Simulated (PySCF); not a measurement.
GeH(vinyl)3, C₆H₁₀Ge.
Z-matrix (Å and degrees, PBE0-D3(BJ)/def2-SVP geometry), rows numbered from 1:
```
Ge
H   1  1.5434
C   1  1.9439  2  108.96
C   3  1.3355  1  123.37  2     1.26
H   3  1.0980  1  118.18  2  -178.94
H   4  1.0962  3  121.96  1    -0.20
H   4  1.0960  3  122.03  1   179.84
C   1  1.9436  2  108.91  3  -119.94
C   8  1.3360  1  123.33  2     1.63
H   8  1.0978  1  118.18  2  -178.40
H   9  1.0961  8  121.80  1    -0.14
H   9  1.0962  8  122.11  1   179.94
C   1  1.9437  2  109.04  3   119.93
C  13  1.3359  1  123.32  2     3.23
H  13  1.0979  1  118.18  2  -176.82
H  14  1.0962 13  121.85  1    -0.14
H  14  1.0962 13  122.11  1   179.97
```

The closed-shell ground state was solved at several levels (PySCF, density fitting, gas phase). The calculation is non-relativistic and has no spin–orbit coupling, an omission that weighs most on germanium.

```tsv
level	basis functions	total energy (Eh)	HOMO (eV)	LUMO (eV)	gap (eV)	dipole (D)
PBE0/def2-SVPD	238	-2310.6033	-7.68	-0.48	7.20	0.38
PBE/pcSseg-1 (pcSseg-2 on Ge)	215	-2310.9586	-6.51	-1.40	5.11	0.42
B3LYP/pcSseg-1 (pcSseg-2 on Ge)	215	-2311.6553	-7.43	-0.61	6.82	0.39
PBE0/pcSseg-1 (pcSseg-2 on Ge)	215	-2311.0324	-7.66	-0.40	7.26	0.36
```

(1) Estimate the row for PBE/pcJ-1 (pcSseg-1 on Ge), a basis of 303 functions; the other rows only guide the guess.

(2) Over all these levels, which gives the widest orbital gap and which the narrowest?

(3) In the pcSseg-1 (pcSseg-2 on Ge) basis, how does the gap go with the fixed share of exact exchange?

(4) How far do the dipole and the HOMO energy spread over the levels?

## Answers

(1) Total energy -2310.7421 Eh, HOMO -6.51 eV, LUMO -1.38 eV, gap 5.13 eV, dipole 0.40 D.

(2) PBE0/pcSseg-1 (pcSseg-2 on Ge) (global hybrid, 25 % exact exchange) has the widest, 7.26 eV, and PBE/pcSseg-1 (pcSseg-2 on Ge) (GGA) the narrowest, 5.11 eV. The two share the basis. From the narrowest to the widest the HOMO moves by -1.15 eV and the LUMO by +1.00 eV.

(3) PBE (0 %) 5.11 eV; B3LYP (20 %) 6.82 eV; PBE0 (25 %) 7.26 eV. Each rise in the share widens the gap here.

(4) The dipole runs from 0.36 to 0.42 D (mean 0.39 D) and the HOMO from -7.68 to -6.51 eV.

One conformer stands for the species.

Wall-clock times with 17 atoms in the input: B3LYP/pcSseg-1 Ge:pcSseg-2 NMR shielding, 88 s; PBE0/pcSseg-1 Ge:pcSseg-2 NMR shielding, 2.2 min; PBE/pcSseg-1 Ge:pcSseg-2 NMR shielding, 2.2 min; PBE/pcJ-1 Ge:pcSseg-1 indirect spin-spin coupling, 2.7 min; TDDFT PBE0/def2-SVPD, 3 min. They ran on one thread of Intel Xeon at 2.5 GHz. The times give a sense of scale, and aren't a controlled comparison. The hosts were shared with other jobs.
